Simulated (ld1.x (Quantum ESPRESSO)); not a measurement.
PW91 ultrasoft dataset for thorium (Th), fully relativistic all-electron reference.

```
Element                 : thorium
Generator               : ld1.x (Quantum ESPRESSO) 7.5
Type                    : ultrasoft
Functional              : PW91
Relativity              : fully relativistic
Frozen core             : [Rn]
Valence charge          : 4
Reference configuration : 5f0 6d2 7s1 7p0 (charge +1)
Partial waves           : 7s (bound): rcut 2.65, rcutus 3.35 bohr; 7s channel at -0.25 Ry: rcut 2.65, rcutus 3.35 bohr; 7p (bound, empty): rcut 3.85, rcutus 4.40 bohr; 7p channel at 1.65 Ry: rcut 3.85, rcutus 4.40 bohr; 6d (bound): rcut 3.20, rcutus 3.60 bohr; 6d channel at -0.25 Ry: rcut 3.20, rcutus 3.60 bohr; 5f (bound, empty): rcut 2.20, rcutus 2.35 bohr; 5f channel at 3.2 Ry: rcut 2.20, rcutus 2.35 bohr
Local potential         : all-electron potential smoothed inside 1.90 bohr (lloc = -1)
Core correction         : a·sin(br)/r model core inside 2.45 bohr
Augmentation charge     : built from norm-conserving waves at rcut, not smoothed further
```

Open shells are filled in proportion to 2j + 1 (rel_dist='average').

Does this generation succeed?

No. ld1.x (Quantum ESPRESSO) 7.5 stopped with "run_pseudo: Errors in PS-KS equation": the pseudo-atom solver did not find the valence states with the expected number of nodes, which is the usual sign of a ghost state. Before that it printed "Warning: n=1, l=0 expected 0 nodes, found 1".

Time and hardware: the calculation behind this lasted 1.4 s of wall time on one thread (processor not recorded).
